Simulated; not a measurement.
Reaction (ligand exchange at a B–F bond): `CBF` + `NC=[Se]` → `CBNC=[Se]` + H–F

Program: an electronic-structure code. Geometries: PBE0-D4/def2-TZVP. ΔE: electronic, gas phase. CCSD(T)/CBS is the MP2 limit (def2-TZVPP, def2-QZVPP) plus CCSD(T) − MP2 in def2-TZVPP, frozen cores. This one scheme is used for every species. DFT in def2-TZVPP. B3LYP here is the variant with VWN-RPA as its local correlation; programs differ in this. HSE06 is defined as in plane-wave codes. For Se outer-core shells are correlated without core-valence functions, which leaves a few kJ/mol of doubt a bond. Scalar relativity is left out up to krypton. One conformer a species, not always the lowest.

`CBF`:

Cartesian coordinates in Å:
```
C 0.675 -0.084 0.104
B -0.850 0.101 -0.124
F -1.297 0.916 -1.070
H 1.299 0.509 -0.567
H 0.938 -1.142 -0.006
H 0.926 0.167 1.141
H -1.690 -0.466 0.522
```

`NC=[Se]`:

```xyz
6

N    -0.006   -0.586   -0.459
C    -0.074    0.525    0.267
Se    0.687    0.785    1.854
H    -0.462   -0.664   -1.351
H     0.517   -1.373   -0.108
H    -0.663    1.312   -0.202
```

`CBNC=[Se]`:

Z-matrix (Å, degrees):
```
C
B 1 1.557
H 1 1.096 2 109.1
H 1 1.090 2 117.1 3 -123.2
H 1 1.096 2 108.9 3 114.0
N 2 1.428 1 124.7 3 124.8
H 2 1.197 1 120.7 3 -55.4
C 6 1.354 2 128.0 1 -0.1
H 6 1.013 2 119.2 1 179.8
Se 8 1.768 6 125.5 2 179.9
H 8 1.086 6 114.0 2 -0.1
```

H–F:

Z-matrix (Å, degrees):
```
F
H 1 0.920
```

```tsv
level	ΔE (kJ/mol)	difference from CCSD(T)/CBS
LDA (SPW92)	33.0	7.0
PBE-D4	34.1	8.1
revPBE-D4	29.3	3.3
B97M-V	43.3	17.3
PBE0-D4	33.4	7.4
B3LYP-D4	38.1	12.1
r2SCAN0-D4	39.1	13.1
HSE06-D4	33.3	7.3
BHLYP-D4	40.6	14.6
CAM-B3LYP-D4	42.8	16.8
ωB97X-V	42.0	16.0
ωB97M-V	40.3	14.3
B2PLYP	40.2	14.2
PBE-QIDH	32.9	6.9
PBE	40.1	14.1
revPBE	43.6	17.6
BLYP	49.8	23.8
r2SCAN	43.4	17.4
PBE0	38.8	12.8
B3LYP	47.4	21.4
r2SCANh	42.5	16.5
r2SCAN0	41.3	15.3
HSE06	38.3	12.3
BHLYP	47.9	21.9
CAM-B3LYP	48.4	22.4
LC-ωPBE	44.7	18.7
HF/def2-SVP	60.6	34.6
MP2/def2-SVP	40.0	14.0
CCSD/def2-SVP	43.4	17.4
CCSD(T)/def2-SVP	40.5	14.5
HF/def2-TZVPP	56.7	30.7
MP2/def2-TZVPP	25.0	-1.0
SCS-MP2/def2-TZVPP	31.1	5.1
CCSD/def2-TZVPP	32.3	6.3
CCSD(T)/def2-TZVPP	28.3	2.3
HF/def2-QZVPP	56.9	30.9
MP2/def2-QZVPP	23.7	-2.3
HF/CBS(def2)	56.9	30.9
MP2/CBS(def2)	22.6	-3.4
CCSD/CBS(def2)	29.9	3.9
CCSD(T)/CBS	26.0	0
```

Largest T1 diagnostic among the species: 0.017.

Leaving LDA and LC-ωPBE aside and taking each functional with its dispersion term where it has one, the values spread over 14.0 kJ/mol, from revPBE-D4 to B97M-V. LDA lies −7.1 kJ/mol from PBE without D4. In def2-TZVPP, CCSD(T) changes the Hartree–Fock value by −28.3 kJ/mol (the triples alone add −4.0 kJ/mol) and MP2 changes it by −31.7 kJ/mol. At CCSD(T), def2-SVP lies +14.5 kJ/mol from the extrapolated value and def2-TZVPP +2.3 kJ/mol.

CCSD(T)/CBS has its own doubt, a few kJ/mol and more with outer-core shells, so smaller differences from it don't rank the levels.

Wall-clock times of runs on species here (2 to 11 atoms): revPBE-D4/def2-TZVPP single point (4 runs), 0.15 to 6.5 s each; LC-wPBE/def2-TZVPP single point (3 runs), 1.9 to 13 s each; PBE-D4/def2-TZVPP single point (4 runs), 0.2 to 2.7 s each; B97M-V/def2-TZVPP single point (4 runs), 0.45 to 22 s each; PBE0-D4/def2-TZVP relaxation (4 runs), 0.76 to 37 s each; PBE0-D4/def2-TZVP vibrational analysis (4 runs), 1.2 s to 7.5 min each. They ran on 2 to 4 threads of various AMD EPYC and Arm Neoverse processors (where recorded). Some hosts were shared, and the program was a development build.
